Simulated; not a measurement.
Ta+, configuration [Xe] 4f14 5d3 6s1 (the NIST ground configuration).

All-electron calculation, Dirac Kohn-Sham, PBE, spin-unpolarised, spherical densities, finite nucleus; open shells are shared between the two j in proportion to 2j + 1; Fermi nuclear charge, rms radius 5.3507 fm. Program: a radial shooting solver on a logarithmic mesh with Libxc functionals.

Energy parts (eV):
total: -425131.36
kinetic: 477032.99
electron-nucleus: -1059634.29
Hartree: 166099.34
exchange-correlation: -8629.40

Orbitals (lengths in bohr, moments of r in powers of bohr; r(max) is where P^2 peaks; r(90%) holds 90 % of the orbital's charge):
orbital  occ.  eigenvalue (eV)   r(max)      <r>  r(90%)
1s1/2       2        -67261.40  0.01168  0.01867  0.0340
2s1/2       2        -11555.06  0.06705  0.07835   0.122
2p1/2       2        -11045.49  0.04993  0.06487   0.108
2p3/2       4        -9775.355  0.05666  0.07271   0.118
3s1/2       2        -2652.473   0.1889   0.2043   0.300
3p1/2       2        -2425.519   0.1770   0.1943   0.292
3p3/2       4        -2152.083   0.1908   0.2088   0.312
3d3/2       4        -1768.149   0.1497   0.1829   0.285
3d5/2       6        -1708.589   0.1535   0.1874   0.291
4s1/2       2        -546.4801   0.4294   0.4587   0.659
4p1/2       2        -452.8303   0.4295   0.4645   0.676
4p3/2       4        -389.8767   0.4587   0.4975   0.724
4d3/2       4        -235.8354   0.4564   0.5165   0.775
4d5/2       6        -224.2696   0.4657   0.5279   0.792
4f5/2       6         -32.9383   0.4388   0.6339    1.06
4f7/2       8         -30.9564   0.4439   0.6449    1.08
5s1/2       2         -79.9998   0.9897    1.102    1.59
5p1/2       2         -52.8989    1.066    1.221    1.79
5p3/2       4         -44.1593    1.152    1.327    1.95
5d3/2     1.2         -10.8739    1.541    2.060    3.27
5d5/2     1.8         -10.2348    1.592    2.138    3.40
6s1/2       1         -11.6159    2.670    3.074    4.49

The highest occupied level is 5d5/2 at -10.235 eV. For comparison, the ionisation energy in NIST's Atomic Spectra Database is 16.2 eV (semi-empirical). In exact Kohn-Sham theory the highest level is minus the ionisation energy, but local and semilocal functionals leave it too shallow, through self-interaction and a potential that decays too fast; potentials with the right tail come closer.

Beside tabulated values, note that spin-unpolarised runs miss the spin-polarisation part of the exchange energy of open shells.

The calculation behind this needed 0.21 s of wall time on one thread (processor not recorded).
